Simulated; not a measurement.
## A barrier at the coupled-cluster level

Start structure (BSiH₅OF₂, singlet), relaxed at PBE0-D4/def2-TZVP:

```json
{"atom": "B1", "x (Å)": "0.3507", "y (Å)": "-1.4911", "z (Å)": "0.2139"}
{"atom": "H2", "x (Å)": "1.4369", "y (Å)": "-1.9005", "z (Å)": "-0.0935"}
{"atom": "F3", "x (Å)": "-0.7221", "y (Å)": "-2.2051", "z (Å)": "-0.2151"}
{"atom": "F4", "x (Å)": "0.2183", "y (Å)": "-0.9651", "z (Å)": "1.4688"}
{"atom": "H5", "x (Å)": "-0.2344", "y (Å)": "-0.2156", "z (Å)": "-1.5548"}
{"atom": "O6", "x (Å)": "0.1848", "y (Å)": "-0.0339", "z (Å)": "-0.7079"}
{"atom": "Si7", "x (Å)": "-0.2349", "y (Å)": "1.4109", "z (Å)": "0.0951"}
{"atom": "H8", "x (Å)": "0.9122", "y (Å)": "1.7641", "z (Å)": "0.9479"}
{"atom": "H9", "x (Å)": "-1.4927", "y (Å)": "1.2460", "z (Å)": "0.8495"}
{"atom": "H10", "x (Å)": "-0.4188", "y (Å)": "2.3900", "z (Å)": "-1.0037"}
```

The step: SiH₄O ([OH][SiH3]) + BHF₂ ([F][BH][F]) → BSiH₃OF₂ ([F][B]([F])[O][SiH3]) + H₂; bonds formed: H2–H5; dative contacts that become bonds: B1–O6; bonds broken: B1–H2, H5–O6. Basis: def2-TZVPP and def2-QZVPP; cores frozen in the correlated methods. Extrapolation: Hartree–Fock as exp(−7.88 √X), correlation as X^−2.97. Energies below are by CCSD(T) at an estimated basis limit (MP2 extrapolated from triple and quadruple zeta, plus CCSD(T) − MP2 in triple zeta).

Problem. What are the electronic barrier and the energy of the step, from the start structure to the end structure? (Judge from chemistry; the value comes from the calculation.)

Solution. Computed: Barrier 119.3 kJ/mol; step energy -87.4 kJ/mol (downhill); reverse barrier, their difference, 206.8 kJ/mol. Barrier and step energy count from the start structure, the reverse barrier from the end structure.

The saddle point: One imaginary mode of 1436i cm⁻¹.
```json
{"pair": "B1–O6", "start (Å)": "1.73", "saddle (Å)": "1.54", "end (Å)": "1.34"}
{"pair": "H2–H5", "start (Å)": "2.79", "saddle (Å)": "1.07", "end (Å)": "0.75"}
{"pair": "B1–H2", "start (Å)": "1.20", "saddle (Å)": "1.37", "end (Å)": "2.93"}
{"pair": "H5–O6", "start (Å)": "0.96", "saddle (Å)": "1.21", "end (Å)": "3.19"}
```

Zero-point energy (harmonic, PBE0-D4): ZPE is 156.6 kJ/mol at the start and 145.1 kJ/mol at the saddle, so the barrier goes from 119.3 to 107.9 kJ/mol.

T1 diagnostic: at most 0.013.

The step is the kind of ligand exchange by which a precursor binds to a hydroxyl group, or is hydrolysed, in atomic layer deposition of oxides.

Labels in which every atom is bracketed show which atoms are joined, not bond orders.

For scale, one of the runs: CCSD(T)/def2-TZVPP, 236 basis functions, launched by `dft run in.yaml --threads 4 --pin off --events-out ev --progress --plain --max-ram 9574MiB`. The run took 2.4 min on 4 CPU threads of an Arm Neoverse V1 (shared host), with 4.6 GiB of host memory at its peak.
